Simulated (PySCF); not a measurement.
**Dipole moment and polarisability of `CS(=O)(=O)C(F)(F)F`**

C2H3F3O2S.
Geometry (GFN2-xTB, Å), atoms numbered from 1 in this order:
```xyz
11
C2H3F3O2S angstrom
C     -1.307   -0.345   -0.578
S     -0.102   -0.414    0.757
O     -0.572    0.301    1.897
O      0.399   -1.738    0.916
C      1.303    0.614    0.012
F      2.334    0.715    0.831
F      0.851    1.834   -0.276
F      1.703    0.050   -1.128
H     -1.566    0.693   -0.743
H     -2.176   -0.908   -0.259
H     -0.862   -0.799   -1.454
```

Level: CAM-B3LYP/def2-SVPD (PySCF), static field, nuclei fixed, core orbitals frozen in the response. The polarisability tensor in these axes (au):

```
x   57.11  1.86  1.13
y    1.86 53.20 -0.53
z    1.13 -0.53 54.28
```

Problem. Give the principal values, the mean and the anisotropy Δα = √{½[(α1 − α2)² + (α2 − α3)² + (α1 − α3)²]}.

Solution. Principal values 52.06, 54.47 and 58.06 au; mean 54.86 au = 8.13 Å³ = 9.05 × 10⁻⁴⁰ C²·m²/J; Δα = 5.23 au (10 % of the mean).

Problem. What is the dipole moment, and where does it point?

Solution. (-2.03, 0.65, -3.37) D, 3.99 D in size, pointing from the negative to the positive side. Measured along this direction, the outermost atoms are F6 at the negative end and H9 and H11 at the positive end.

Problem. Find the Langevin capture rate constant for NO+ (29.998 u) meeting this molecule (147.981 u), k = 2.342 × 10⁻⁹ cm³/s × √(α in Å³ / reduced mass in u).

Solution. The reduced mass is 24.94 u, so k = 1.34 × 10⁻⁹ cm³/s. The formula leaves out the permanent dipole, which adds to the capture rate.

Problem. Along which axes do the principal values lie, and how far do the nuclei extend along each?

Solution. Largest value along (0.92, 0.33, 0.23), where the nuclei span 4.91 Å; middle along (-0.06, -0.46, 0.89), 2.71 Å; least along (-0.39, 0.83, 0.40), 2.46 Å. The response follows the extents in order.

Problem. Estimate the molar refractivity from the static electronic polarisability.

Solution. Lorentz–Lorenz: R = (4π/3)N_A α = 2.5225 cm³/(mol·Å³) × 8.13 Å³ = 20.5 cm³/mol, in the limit of long wavelengths.

Isolated species at its GFN2-xTB geometry, gas phase.

The TDDFT CAM-B3LYP/def2-SVPD run behind this (11 atoms in its input) took 35 s (wall time) on one thread (processor not recorded).
